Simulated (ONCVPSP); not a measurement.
# bromine: ONCV pseudisation with PBE, scalar-relativistic reference atom.

Input for ONCVPSP 4.0.1:

```
# ATOM AND REFERENCE CONFIGURATION
# atsym  z   nc   nv     iexc    psfile
  Br 35.00    6    2        4      upf
#
#   n    l    f
    1    0    2.00
    2    0    2.00
    2    1    6.00
    3    0    2.00
    3    1    6.00
    3    2   10.00
    4    0    2.00
    4    1    5.00
#
# PSEUDOPOTENTIAL AND OPTIMIZATION
# lmax
    2
#
#   l,   rc,      ep,       ncon, nbas, qcut
    0    1.55    0.00    3    6    4.30
    1    1.55    0.00    4    7    6.40
    2    1.30    0.42    4    8    7.30
#
# LOCAL POTENTIAL
# lloc, lpopt,  rc(5),   dvloc0
    4    5    1.10    0.00
#
# VANDERBILT-KLEINMAN-BYLANDER PROJECTORs
# l, nproj, debl
    0    2    2.30
    1    1    1.80
    2    2    3.80
#
# MODEL CORE CHARGE
# icmod, fcfact, rcfact
    3    2.25    1.75
#
# LOG DERIVATIVE ANALYSIS
# epsh1, epsh2, depsh
   -2.00    5.00    0.02
#
# OUTPUT GRID
# rlmax, drl
    6.00    0.01
#
# TEST CONFIGURATIONS
# ncnf
    4
# nvcnf
#   n    l    f
    2
    4    0    2.00
    4    1    4.00
#
    2
    4    0    2.00
    4    1    3.00
#
    2
    4    0    2.00
    4    1    2.00
#
    2
    4    0    1.00
    4    1    6.00
#
```

Command:

```bash
oncvpsp.x < Br.dat > Br.out
```

The program printed (shortened: citation, most of the input echo, consistency checks and plot data are left out):

```
ONCVPSP  (Optimized Norm-Conservinng Vanderbilt PSeudopotential)
scalar-relativistic version 4.0.1

#   n    l    f        energy (Ha)
    1    0    2.00    -4.8943222E+02
    2    0    2.00    -6.3690277E+01
    2    1    6.00    -5.6173473E+01
    3    0    2.00    -8.7490983E+00
    3    1    6.00    -6.3757134E+00
    3    2   10.00    -2.4518416E+00
    4    0    2.00    -7.3992800E-01
    4    1    5.00    -2.8883916E-01

Reference configufation results
  iterations    24
  all-electron total energy (Ha)   -2.60641272D+03

Begin loop to  construct optimized pseudo wave functions
and semi-local pseudopoentials for all angular momenta

   Wellstate for l =  0  n =  6
     eigenvalue =   1.5601
     asymptotic potential =   2.0601
     half-point radius =  4.1132

Calculating optimized projector #   1

 for l=   0

    Fraction of norm inside rc  0.471076
    Optimizing pswf for qcut=   4.30 a_B^-1,  ecut=   9.26 Ha
    Residual kinetic energy error=  3.56D-03 Ha

    Energy error per electron        Cutoff
         Ha          eV             Ha
         0.01000     0.27211        7.65
         0.00100     0.02721       20.00
         0.00010     0.00272       41.38
         0.00001     0.00027       87.10

Calculating optimized projector #   2

 for l=   0

    Fraction of norm inside rc  0.080844
    Optimizing pswf for qcut=   4.30 a_B^-1,  ecut=   9.26 Ha
    Residual kinetic energy error=  4.91D-03 Ha

    Energy error per electron        Cutoff
         Ha          eV             Ha
         0.01000     0.27211        8.14
         0.00100     0.02721       15.97
         0.00010     0.00272       36.34
         0.00001     0.00027       58.12

Calculating optimized projector #   1

 for l=   1

    Fraction of norm inside rc  0.279388
    Optimizing pswf for qcut=   6.40 a_B^-1,  ecut=  20.49 Ha
    Residual kinetic energy error=  1.02D-05 Ha

    Energy error per electron        Cutoff
         Ha          eV             Ha
         0.01000     0.27211        6.68
         0.00100     0.02721       13.48
         0.00010     0.00272       17.40
         0.00001     0.00027       20.65

   Wellstate for l =  2  n =  4
     eigenvalue =   0.4200
     asymptotic potential =   0.9200
     half-point radius =  3.6389

   Wellstate for l =  2  n =  6
     eigenvalue =   4.2200
     asymptotic potential =   4.7200
     half-point radius =  3.0348

Calculating optimized projector #   1

 for l=   2

    Fraction of norm inside rc  0.058013
    Optimizing pswf for qcut=   7.31 a_B^-1,  ecut=  26.69 Ha
    Residual kinetic energy error=  9.26D-03 Ha

    Energy error per electron        Cutoff
         Ha          eV             Ha
         0.01000     0.27211       26.33
         0.00100     0.02721      121.87
         0.00010     0.00272      146.09
         0.00001     0.00027      222.10

Calculating optimized projector #   2

 for l=   2

    Fraction of norm inside rc  0.104361
    Optimizing pswf for qcut=   7.31 a_B^-1,  ecut=  26.69 Ha
    Residual kinetic energy error=  1.79D-01 Ha

    Energy error per electron        Cutoff
         Ha          eV             Ha
         0.01000     0.27211      148.55
         0.00100     0.02721      183.25
         0.00010     0.00272      235.07
         0.00001     0.00027      350.77

Construct Vanderbilt / Kleinmman-Bylander projectors

B matrix Hermiticity error, ll=   0
   1   2   -1.7045E-04

  Orthonormal projector coefficients  1.1225E+01  1.5788E+00

B matrix Hermiticity error, ll=   2
   1   2   -1.7674E-04

  Orthonormal projector coefficients -2.2472E+01  6.2263E+00

Model core correction analysis
  based on d2Exc/dn_idn_j

d2excae - all-electron derivatives

   -3.015719D-02   -2.413410D-02
   -2.413425D-02   -2.359309D-02

d2excps - pseudofunction derivatives with no core correction

   -3.620607D-02   -2.685170D-02
   -2.685324D-02   -2.485377D-02

rms 2nd derivative error    3.638561E-03

rmatch, rhocmatch    1.1410    2.2616

Teter function model core charge with specified parameters

d2excps - pseudofunction derivatives with core correction

   -2.650573D-02   -2.149995D-02
   -2.149996D-02   -2.148680D-02

rms 2nd derivative error    2.812821E-03

Pseudoatom total energy  -13.587265

Diagnostic tests using Vanderbilt-Kleinman-Bylander pseudopotentials
  1 or more projectors used as specified by nproj input data

   l    rcore       rmatch      e in        delta e   norm test  slope test

   0   1.5573513   1.6046358  -0.7399280   0.0000575   1.0000652   1.0003631
   0   1.5573513   1.6046358   1.5600720   0.0000353   1.0004107   1.0004107

   1   1.5573513   1.6046358  -0.2888392   0.0000003   1.0000031   0.9999573

   2   1.3015089   1.3410256   0.4200000   0.0000432   1.0008189   1.0008189
run_diag: lschvkbbe ERROR   2   3   2  60  4.21999999E+00  3.74799999E+00
   2   1.3015089   1.3410256   4.2200000  -0.4720000   0.1113624   0.1646367

 Testing for bound ghosts
   n   l    E NL Schr. Eq   E Basis Diag.   E Cutoff

   1   0       -0.739870       -0.737662     51.71

   2   1       -0.288839       -0.273299     62.94

       2                       -0.840747    201.09  WARNING - GHOST(-)

 Testing for highly-localized positive-energy ghosts
       l    <radius>/rc     E Basis Diag.   E Cutoff

       0        0.234420        2.802782     51.71  WARNING - GHOST(+)

Test configuration 0

   n   l     f        eae           eps        diff
   1   0  2.0000 -489.43222259
   2   0  2.0000  -63.69027665
   2   1  6.0000  -56.17347329
   3   0  2.0000   -8.74909825
   3   1  6.0000   -6.37571341
   3   2 10.0000   -2.45184156
   4   0  2.0000   -0.73992800   -0.73987046    5.75D-05
   4   1  5.0000   -0.28883916   -0.28883888    2.74D-07

    Total energies and differences
      AE_ref= -2.60641272D+03  AE_tst= -2.60641272D+03  dif=  0.00D+00
      PS_ref= -1.35872647D+01  PS_tst= -1.35872647D+01  dif=  1.42D-14
      PSP excitation error= -1.42D-14

Test configuration 1

   n   l     f        eae           eps        diff
   1   0  2.0000 -489.85009186
   2   0  2.0000  -64.10483209
   2   1  6.0000  -56.58846601
   3   0  2.0000   -9.16127904
   3   1  6.0000   -6.78781641
   3   2 10.0000   -2.86339271
   4   0  2.0000   -1.11700682   -1.11762788   -6.21D-04
   4   1  4.0000   -0.64203818   -0.64284203   -8.04D-04

    Total energies and differences
      AE_ref= -2.60641272D+03  AE_tst= -2.60595137D+03  dif=  4.61D-01
      PS_ref= -1.35872647D+01  PS_tst= -1.31255205D+01  dif=  4.62D-01
      PSP excitation error= -3.91D-04

Test configuration 2

   n   l     f        eae           eps        diff
   1   0  2.0000 -490.33541981
   2   0  2.0000  -64.58373501
   2   1  6.0000  -57.06818863
   3   0  2.0000   -9.63552652
   3   1  6.0000   -7.26187731
   3   2 10.0000   -3.33636511
   4   0  2.0000   -1.53753508   -1.54029971   -2.76D-03
   4   1  3.0000   -1.03727758   -1.04040847   -3.13D-03

    Total energies and differences
      AE_ref= -2.60641272D+03  AE_tst= -2.60511493D+03  dif=  1.30D+00
      PS_ref= -1.35872647D+01  PS_tst= -1.22871377D+01  dif=  1.30D+00
      PSP excitation error= -2.34D-03

Test configuration 3

   n   l     f        eae           eps        diff
   1   0  2.0000 -490.87923066
   2   0  2.0000  -65.11756358
   2   1  6.0000  -57.60327114
   3   0  2.0000  -10.16203841
   3   1  6.0000   -7.78806765
   3   2 10.0000   -3.86086265
   4   0  2.0000   -1.99197313   -1.99919679   -7.22D-03
   4   1  2.0000   -1.46583636   -1.47378566   -7.95D-03

    Total energies and differences
      AE_ref= -2.60641272D+03  AE_tst= -2.60386608D+03  dif=  2.55D+00
      PS_ref= -1.35872647D+01  PS_tst= -1.10327947D+01  dif=  2.55D+00
      PSP excitation error= -7.83D-03

Test configuration 4

   n   l     f        eae           eps        diff
   1   0  2.0000 -489.49122929
   2   0  2.0000  -63.74796719
   2   1  6.0000  -56.23087928
   3   0  2.0000   -8.80735114
   3   1  6.0000   -6.43365173
   3   2 10.0000   -2.50868656
   4   0  1.0000   -0.76899716   -0.76965667   -6.60D-04
   4   1  6.0000   -0.31084239   -0.31072375    1.19D-04

    Total energies and differences
      AE_ref= -2.60641272D+03  AE_tst= -2.60595809D+03  dif=  4.55D-01
      PS_ref= -1.35872647D+01  PS_tst= -1.31322368D+01  dif=  4.55D-01
      PSP excitation error= -3.92D-04
```

Note: ghosts flagged at negative energy: d at -22.9 eV; GHOST(+) flagged for s at 76.3 eV. A true bound ghost makes a file unfit for plane-wave use.

The run took about 3.2 s on one core of a shared server CPU.
